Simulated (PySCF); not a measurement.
Two species compared at the same levels of theory.

First species: C2H8N2O2Si2.
Z-matrix (Å and degrees, GFN2-xTB geometry), rows numbered from 1:
```
O 
C   1  1.2048
Si  2  1.9120  1  123.30
N   3  1.7108  2  109.35  1  -129.05
C   4  1.4538  3  117.65  2  -141.87
Si  5  1.9081  4  107.97  3    20.87
O   6  1.6233  5  116.19  4   116.17
N   6  1.7281  5   96.16  4    -3.77
H   2  1.1128  1  118.72  3   179.58
H   3  1.4684  2  109.36  1     2.09
H   4  1.0082  3  122.22  2    68.39
H   5  1.0952  4  110.66  3   -99.78
H   5  1.0944  4  109.03  3   143.47
H   6  1.4547  5  114.41  4  -125.30
H   7  0.9549  6  120.96  5   -59.00
H   8  1.0041  3  121.62  2   -58.88
```

Second species: 2,2,2-trifluoroethylamine, C2H4F3N.
Structure used (GFN2-xTB), in Å, numbered top down from 1:
```xyz
10
C2H4F3N angstrom
N     -1.3944   -0.0212    0.1009
C     -0.0867    0.5924    0.0626
C      0.9767   -0.4983    0.0695
F      0.8612   -1.3138   -0.9907
F      2.2126    0.0254    0.0113
F      0.9357   -1.2691    1.1571
H     -2.1219    0.6811    0.1358
H     -1.5475   -0.6074   -0.7122
H      0.1185    1.2214   -0.8214
H      0.0547    1.1941    0.9645
```

Levels: PBE0/def2-SVPD for HOMO energy, LUMO energy, HOMO–LUMO gap and static isotropic polarisability; TDDFT PBE0/def2-SVPD for lowest singlet excitation; TDA PBE0/def2-SVPD for lowest triplet excitation (Tamm–Dancoff). Geometries: GFN2-xTB. All species are isolated and taken at one optimised geometry, non-relativistic unless stated. Electronic properties by PySCF.

The conformers computed, where there is a choice (atom-mapped SMILES and torsion angles):
- `[NH2:1][CH2:2][C:3]([F:4])([F:5])[F:6]`: N1–C2–C3–F4 60°, H–N1–C2–C3 178°, H–N1–C2–C3 -61°

The conformers of `O=C[Si@@H]1NC[Si@H](O)N1` aren't listed.

```json
{"property": "HOMO energy", "column X": "-6.74 eV", "column Y": "-7.65 eV"}
{"property": "LUMO energy", "column X": "-1.65 eV", "column Y": "0.49 eV"}
{"property": "HOMO–LUMO gap", "column X": "5.09 eV", "column Y": "8.14 eV"}
{"property": "lowest singlet excitation", "column X": "3.03 eV", "column Y": "6.64 eV"}
{"property": "lowest triplet excitation (Tamm–Dancoff)", "column X": "2.30 eV", "column Y": "6.31 eV"}
{"property": "static isotropic polarisability", "column X": "91.3 au", "column Y": "37.8 au"}
```

Which column belongs to which species?

Column X is the first species and column Y the second. The first has 16 atoms and 78 electrons, the second 10 and 50.

How does each property change from the first species to the second?

HOMO energy -0.91 eV; LUMO energy +2.14 eV; HOMO–LUMO gap +3.05 eV; lowest singlet excitation +3.61 eV; lowest triplet excitation (Tamm–Dancoff) +4.01 eV; static isotropic polarisability -53.5 au.

On the first: The principal polarisabilities are 80.4, 82.6 and 110.8 au; their mean is the isotropic value. The 8 singlets span 3.03 to 6.43 eV, and their oscillator strengths add up to 0.07.

On the second: No computed singlet falls in the visible range (750 to 380 nm, 1.65 to 3.26 eV); S1 lies 3.38 eV above its blue end. The polarisability is 5.60 Å³ as a volume (1 au = 0.148185 Å³), or 0.76 au for each of the 50 electrons.

Cost: of two timed runs behind this (TDDFT PBE0/def2-SVPD; inputs of 10 to 16 atoms), the shorter needed 17 s of wall time and the longer 63 s, on one thread of Arm Neoverse V1 (where recorded). Some hosts were shared with other jobs, which can slow a run.
